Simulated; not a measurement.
Cartesian coordinates in Å:
```
O -2.295 0.065 0.087
C -1.120 0.038 0.092
O -0.240 -0.301 1.136
Si 0.656 0.079 -0.230
F 1.429 -1.112 -0.915
H 1.570 1.231 -0.170
```

Charge 0, multiplicity 1.

(1) List the PBE/def2-TZVPP orbital energies in eV (the Gaussian-basis code of the program). (An estimate is asked.)

## Answers

(1) Computed: Occupied: -1782.08, -661.09, -511.84, -510.96, -272.65, -139.68, -96.46, -96.43, -96.35, -30.84, -27.95, -26.36, -15.02, -14.26, -12.57, -12.24, -11.68, -11.54, -11.24, -10.32, -9.11, -8.65, -6.45. Lowest empty: -2.34, -1.88, -0.56, 0.40, 1.86, 2.76, 2.85, 3.68.
